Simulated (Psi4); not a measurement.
B2Cl3, charge +1, singlet, at a GFN2-xTB geometry (a state made from the parent by changing its charge); PBE/3-21G in Psi4.

Input for Psi4:
```
memory 2 GB

molecule {
1 1
  Cl    2.49847408   -0.10345395   -0.02546910
  B     0.96574237   -0.36792660   -0.02108770
  B    -0.64549359   -0.30433388   -0.00477006
  Cl   -0.54010773    1.47254949    0.05522401
  Cl   -2.05255717   -1.17137187   -0.02214968
no_reorient
}

set basis 3-21g

energy('pbe')
print_variables()
```

Output, abridged:

```
   => Loading Basis Set <=

    Name: 3-21G
    Role: ORBITAL
    Keyword: BASIS

         ---------------------------------------------------------
                                   SCF
               by Justin Turney, Rob Parrish, Andy Simmonett
                          and Daniel G. A. Smith
                              RKS Reference
         ---------------------------------------------------------

  ==> Geometry <==

    Molecular point group: c1
    Full point group: C1

    Geometry (in Angstrom), charge = 1, multiplicity = 1:

       Center              X                  Y                   Z               Mass
    ------------   -----------------  -----------------  -----------------  -----------------
         CL           2.496646454291    -0.099617429454    -0.025321534246    34.968852682000
         B            0.963914744291    -0.364090079454    -0.020940134246    11.009305360000
         B           -0.647321215709    -0.300497359454    -0.004622494246    11.009305360000
         CL          -0.541935355709     1.476386010546     0.055371575754    34.968852682000
         CL          -2.054384795709    -1.167535349454    -0.022002114246    34.968852682000

  Running in c1 symmetry.

  Rotational constants: A =      0.14140  B =      0.04233  C =      0.03257 [cm^-1]
  Rotational constants: A =   4238.93074  B =   1268.88399  C =    976.55996 [MHz]
  Nuclear repulsion =  264.748561288004680

  Charge       = 1
  Multiplicity = 1
  Electrons    = 60
  Nalpha       = 30
  Nbeta        = 30

  ==> Algorithm <==

  SCF Algorithm Type is DF.
  DIIS enabled.
  MOM disabled.
  Fractional occupation disabled.
  Guess Type is SAD.
  Energy threshold   = 1.00e-06
  Density threshold  = 1.00e-06
  Integral threshold = 1.00e-12

  ==> Primary Basis <==

  Basis Set: 3-21G
    Blend: 3-21G
    Number of shells: 31
    Number of basis functions: 57
    Number of Cartesian functions: 57
    Spherical Harmonics?: false
    Max angular momentum: 1

  ==> DFT Potential <==

   => LibXC <=

    Version 7.1.2
    S. Lehtola, C. Steigemann, M. J. T. Oliveira, and M. A. L. Marques,  SoftwareX 7, 1–5 (2018) (10.1016/j.softx.2017.11.002)

   => Composite Functional: PBE <=

    PBE GGA Exchange-Correlation Functional

    J.P. Perdew et. al., Phys. Rev. Lett., 77(18), 3865-3868, 1996

    Deriv               =              1
    GGA                 =           TRUE
    Meta                =          FALSE

    Exchange Hybrid     =          FALSE
    MP2 Hybrid          =          FALSE

   => Exchange Functionals <=

    1.0000     XC_GGA_X_PBE

   => Correlation Functionals <=

    1.0000     XC_GGA_C_PBE

   => LibXC Density Thresholds  <==

    XC_GGA_C_PBE:  1.00E-12
    XC_GGA_X_PBE:  1.00E-15

   => Molecular Quadrature <=

    Radial Scheme          =       TREUTLER
    Pruning Scheme         =           NONE
    Nuclear Scheme         =       TREUTLER

    Blocking Scheme        =         OCTREE
    BS radius alpha        =              1
    Pruning alpha          =              1
    Radial Points          =             75
    Spherical Points       =            302
    Total Points           =         102674
    Total Blocks           =            833
    Max Points             =            254
    Max Functions          =             50
    Weights Tolerance      =       1.00E-15

   => Loading Basis Set <=

    Name: (3-21G AUX)
    Role: JKFIT
    Keyword: DF_BASIS_SCF

  ==> Integral Setup <==

  SCF_SUBTYPE=INCORE selected. In-core MEM_DF algorithm will be used.
  Using in-core AOs.

  ==> MemDFJK: Density-Fitted J/K Matrices <==

    J tasked:                   Yes
    K tasked:                    No
    wK tasked:                   No
    Algorithm:                 Core
    Schwarz Cutoff:           1E-12
    Mask sparsity (%):       8.1871
    Fitting Condition:        1E-10

   => Auxiliary Basis Set <=

  Basis Set: (3-21G AUX)
    Blend: DEF2-UNIVERSAL-JKFIT
    Number of shells: 164
    Number of basis functions: 643
    Number of Cartesian functions: 643
    Spherical Harmonics?: false
    Max angular momentum: 4

  Minimum eigenvalue in the overlap matrix is 2.7210132313E-03.
  Reciprocal condition number of the overlap matrix is 6.6675951874E-04.
    Using symmetric orthogonalization.

  ==> Pre-Iterations <==

  SCF Guess: Superposition of Atomic Densities via on-the-fly atomic UHF (no occupation information).

   -------------------------
    Irrep   Nso     Nmo
   -------------------------
     A         57      57
   -------------------------
    Total      57      57
   -------------------------

  ==> Iterations <==

                           Total Energy        Delta E     RMS |[F,P]|

   @DF-RKS iter SAD: -1423.04655876930610   -1.42305e+03   0.00000e+00
   @DF-RKS iter   1: -1422.40280390026328    6.43755e-01   3.87788e-03 DIIS/ADIIS
   @DF-RKS iter   2: -1422.38761333782736    1.51906e-02   4.56390e-03 DIIS/ADIIS
   @DF-RKS iter   3: -1422.42981931116492   -4.22060e-02   1.89089e-03 DIIS/ADIIS
   @DF-RKS iter   4: -1422.43637054274950   -6.55123e-03   3.32988e-04 DIIS/ADIIS
   @DF-RKS iter   5: -1422.43658555030765   -2.15008e-04   1.24124e-04 DIIS/ADIIS
   @DF-RKS iter   6: -1422.43661834601403   -3.27957e-05   4.95267e-05 DIIS
   @DF-RKS iter   7: -1422.43662326724029   -4.92123e-06   1.22602e-05 DIIS
   @DF-RKS iter   8: -1422.43662346546625   -1.98226e-07   8.23327e-06 DIIS
   @DF-RKS iter   9: -1422.43662363232283   -1.66857e-07   2.24589e-07 DIIS
  Energy and wave function converged.

  ==> Post-Iterations <==

   Electrons on quadrature grid:
      Ntotal   =   59.9999946566 ; deviation = -5.343e-06

    Orbital Energies [Eh]
    ---------------------

    Doubly Occupied:

[...]
    Virtual:

[...]
    Final Occupation by Irrep:
              A
    DOCC [    30 ]
    NA   [    30 ]
    NB   [    30 ]

  @DF-RKS Final Energy: -1422.43662363232283

   => Energetics <=

    Nuclear Repulsion Energy =            264.7485612880046801
    One-Electron Energy =               -2476.6525329316714306
    Two-Electron Energy =                 881.2375466968953788
    DFT Exchange-Correlation Energy =     -91.7701986855512502
    Empirical Dispersion Energy =           0.0000000000000000
    VV10 Nonlocal Energy =                  0.0000000000000000
    Total Energy =                      -1422.4366236323228350

Computation Completed

Properties will be evaluated at   0.000000,   0.000000,   0.000000 [a0]

Properties computed using the SCF density matrix

 Multipole Moments:

 ------------------------------------------------------------------------------------
     Multipole            Electronic (a.u.)      Nuclear  (a.u.)        Total (a.u.)
 ------------------------------------------------------------------------------------

 L = 1.  Multiply by 2.5417464519 to convert [e a0] to [Debye]
 Dipole X            :          1.3762405           -0.2106765            1.1655640
 Dipole Y            :         -0.8114735            0.4422483           -0.3692251
 Dipole Z            :         -0.0398961            0.0170106           -0.0228855
 Magnitude           :                                                    1.2228615

 ------------------------------------------------------------------------------------

  Variable Map:
  ----------------------------------------------------------------------------
[...]
  Array Variable Map:
  ----------------------------------------------------------------------------
[...]
[...]
```
